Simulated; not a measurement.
The program was given this input:
Input:
```yaml
crystal:
  periodic: [false, false, false]
  atoms:
    - {symbol: O, position_ang: [1.13393356, -0.59547373, 0.06006873]}
    - {symbol: C, position_ang: [-0.17204899, 0.04624794, -0.01054587]}
    - {symbol: O, position_ang: [-0.11749047, 1.27346465, 0.03311655]}
    - {symbol: O, position_ang: [-1.10808714, -0.72896887, -0.10125746]}
    - {symbol: H, position_ang: [1.76544629, 0.13033604, 0.12785263]}
basis:
  gaussian:
    orbitals: def2-TZVP
total_charge: -1
magnetization: {spin_polarized: false}
correlation: {method: mp2}
```

Problem. What is the computed total energy (MP2/def2-TZVP)?

Solution. -264.0675 Eh

Problem. What MP2 correlation energy does MP2/def2-TZVP give?

Solution. -0.8607 Eh

Problem. Predict the number of basis functions from MP2/def2-TZVP.

Solution. 130

The anion is bicarbonate. Its 4 core orbitals are not correlated, and def2-TZVP lacks the diffuse functions that anions' energies call for.
